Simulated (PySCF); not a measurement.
FH₆NOSi₂, SMILES N[Si@@H](O)[SiH2]F. Atoms are numbered in the order given.

```xyz
11

N     -1.6712    -1.1210     1.0410
Si    -1.0208     0.1502     0.0535
O     -0.5047     1.5788     0.7999
Si     1.0057    -0.5992    -0.8897
F      2.0825     0.4993    -0.2458
H     -1.0775    -1.5940     1.7275
H     -2.6291    -1.0416     1.3938
H     -2.1259     0.5120    -0.8917
H      0.4709     1.6266     0.8386
H      1.4511    -1.9688    -0.4468
H      1.1162    -0.5252    -2.3891
```

Geometry: PBE-D3(BJ)/def2-SVP. The structure was generated by enumeration; whether it is a known compound was not checked. Other conformers were not sampled.

Level of theory: PBE/def2-TZVP in PySCF.

ESP charges are fitted to the potential on shells at 1.4 to 2.0 van der Waals radii. Atomic charges (e):

```
atom  meta-Löwdin  Löwdin    IAO  ESP fit
----  -----------  ------  -----  -------
N1          -0.70   -0.26  -0.82      ___
Si2          0.78   -0.06   0.90     0.65
O3          -0.73   -0.13  -0.78      ___
Si4          0.58    0.10   0.68     0.14
F5          -0.50   -0.05  -0.53    -0.22
H6           0.24    0.16   0.27     0.39
H7           0.24    0.16   0.27     0.42
H8          -0.10   -0.03  -0.13      ___
H9           0.35    0.18   0.36      ___
H10         -0.08   -0.04  -0.11    -0.01
H11         -0.08   -0.03  -0.11    -0.03
```

Q: Some entries are withheld; supply them. (An estimate is asked for; the answer gives what the named calculation found.)

A: 
- N1, ESP fit: -1.04
- O3, ESP fit: -0.61
- H8, ESP fit: -0.08
- H9, ESP fit: 0.38

Computed Mayer and Wiberg (Löwdin basis) orders of the bonds:
```
bond     Mayer  Wiberg
-------  -----  ------
N1–Si2    1.21    1.58
Si2–O3    1.21    1.66
Si2–Si4   0.91    1.03
Si4–F5    1.03    1.63
N1–H6     0.91    0.95
N1–H7     0.91    0.95
Si2–H8    0.92    0.90
O3–H9     0.87    1.00
Si4–H10   0.91    0.95
Si4–H11   0.92    0.95
```
